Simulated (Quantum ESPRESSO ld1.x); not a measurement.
Species: Md XVI. Configuration: [Hg] 5f6. All-electron calculation, Dirac Kohn-Sham, relativistic LDA (MacDonald-Vosko exchange, VWN5 correlation), spin-unpolarised, spherical densities, point nucleus; open shells fill j = l - 1/2 first. Program: ld1.x of Quantum ESPRESSO 7.5. Some entries of the table are withheld. Estimate them.

| orbital | occ. | eigenvalue (eV) | <r^2> (bohr^2) | <r> (bohr) |
|---|---|---|---|---|
| 1s1/2 | 2 | -145308.607 | 0.0001999 | 0.01184 |
| 2s1/2 | 2 | -28407.328 | 0.002898 | 0.04879 |
| 2p1/2 | 2 | -27463.446 | 0.001955 | 0.03899 |
| 2p3/2 | 4 | -21401.559 | 0.003109 | 0.05048 |
| 3s1/2 | 2 | -7599.589 | 0.01884 | 0.1277 |
| 3p1/2 | 2 | -7175.532 | (1) | 0.1193 |
| 3p3/2 | 4 | -5742.142 | (2) | 0.1398 |
| 3d3/2 | 4 | -5106.165 | 0.01685 | 0.1198 |
| 3d5/2 | 6 | -4831.548 | 0.01841 | 0.1257 |
| 4s1/2 | 2 | -2248.778 | 0.08559 | (3) |
| 4p1/2 | 2 | (4) | 0.08440 | 0.2720 |
| 4p3/2 | 4 | (5) | 0.1098 | 0.3109 |
| 4d3/2 | 4 | -1361.172 | 0.1063 | (6) |
| 4d5/2 | 6 | -1291.562 | 0.1140 | (7) |
| 4f5/2 | 6 | -894.492 | (8) | 0.2965 |
| 4f7/2 | 8 | -874.896 | (9) | 0.3017 |
| 5s1/2 | 2 | -737.501 | 0.3422 | 0.5532 |
| 5p1/2 | 2 | -655.930 | 0.3624 | (10) |
| 5p3/2 | 4 | -549.922 | 0.4653 | (11) |
| 5d3/2 | 4 | -430.904 | 0.5378 | 0.6900 |
| 5d5/2 | 6 | -414.399 | 0.5737 | 0.7130 |
| 6s1/2 | 2 | -312.833 | 1.270 | 1.071 |
| 5f5/2 | 6 | -275.209 | 0.7889 | 0.8306 |
| 5f7/2 | 0 | -271.834 | 0.8110 | 0.8424 |

Answer. 
(1) 3p1/2 <r^2> (bohr^2): 0.01676
(2) 3p3/2 <r^2> (bohr^2): 0.02276
(3) 4s1/2 <r> (bohr): 0.2750
(4) 4p1/2 eigenvalue (eV): -2053.398
(5) 4p3/2 eigenvalue (eV): -1661.131
(6) 4d3/2 <r> (bohr): 0.3039
(7) 4d5/2 <r> (bohr): 0.3149
(8) 4f5/2 <r^2> (bohr^2): 0.1020
(9) 4f7/2 <r^2> (bohr^2): 0.1055
(10) 5p1/2 <r> (bohr): 0.5681
(11) 5p3/2 <r> (bohr): 0.6444

Timing: the run behind this needed 0.97 s of wall time on one thread of Intel Xeon at 2.6 GHz. The host was shared with other jobs, which can slow a run.
